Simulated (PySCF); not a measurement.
## At: excitation energy

At [Xe] 4f14 5d10 6s2 6p5 (2P) → At [Xe] 4f14 5d10 6s1 6p6 (2S), as a difference of total energies. Calculation: PySCF 2.14, in aug-cc-pwCVDZ-PP with ECP60MDF (6s5p4d1f, 48 functions); a scalar-relativistic core potential. Correlated levels: valence: 5s2 5p6 5d10 frozen; valence and next inner shell: nothing frozen outside the core potential. The calculations carry no spin-orbit coupling.

```csv
method,excitation energy (eV)
UHF,14.667
LDA,12.713
PBE,12.648
PBE0,13.192
r2SCAN,13.003
PBEsol,12.694
BP86,12.653
MN15,13.804
HSE06,13.138
MP2 (valence),12.989
SCS-MP2 (valence),12.752
MP2 (valence and next inner shell),12.545
SCS-MP2 (valence and next inner shell),12.380
```

Problem. How much does correlation contribute at MP2 (valence and next inner shell)?

Solution. 12.545 − (14.667) = -2.122 eV, measured against UHF.

The upper state lies above the first ionisation limit, where it may autoionise and the basis confines it.
